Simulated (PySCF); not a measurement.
A species of formula C5H3FO has this rotational fingerprint, computed with CAM-B3LYP/def2-SVPD in PySCF (dipole) on a GFN2-xTB geometry, gas phase:

* Rotational constants: A = 7061, B = 1358, C = 1139 MHz
* Dipole components: |μa| = 0.63 D, |μb| = 2.30 D, |μc| = 0.00 D
* Inertial defect: 0.00 u·Å²
* κ: -0.93

Question: Which candidate fits, each taken in the one conformer that was computed?
A. `[CH:1]#[C:2][C:3](=[C:4]=[O:5])[CH2:6][F:7]` with C2–C3–C6–F7 94°
B. `[CH:1]#[C:2][CH2:3][C:4]([F:5])=[C:6]=[O:7]` with C2–C3–C4–F5 80°
C. `[CH:1]#[C:2][C:3](=[O:4])/[CH:5]=[CH:6]/[F:7]` with C2–C3–C5–C6 180°

Answer: C. It is C#CC(=O)/C=C/F, a near-prolate asymmetric top, point group Cs. The candidates at the same level (rigid rotor, commonest isotopes):

```tsv
SMILES	A (MHz)	B (MHz)	C (MHz)	μa (D)	μb (D)	μc (D)	Δ (u·Å²)	point group	rotor
C#CC(=O)/C=C/F	7061	1358	1139	0.63	2.30	0.00	0.00	Cs	near-prolate asymmetric top
C#CCC(F)=C=O	4334	1729	1424	1.08	0.36	1.13	-53.93	C1	asymmetric top
C#CC(=C=O)CF	2632	2583	1401	0.62	0.44	1.59	-26.80	C1	near-oblate asymmetric top
```

`C#CC(=C=O)CF` has B 90 % too high; `C#CCC(F)=C=O` has A 39 % too low. In the right answer the mirror of this Cs structure is the ab plane, so μc vanishes by symmetry. No structure here is proved a minimum.

Timing: 3 timed runs behind this (TDDFT CAM-B3LYP/def2-SVPD; inputs of 10 atoms) needed 34 to 41 s of wall time each, on one thread of Arm Neoverse N1. The hosts were shared with other jobs, which can slow a run.
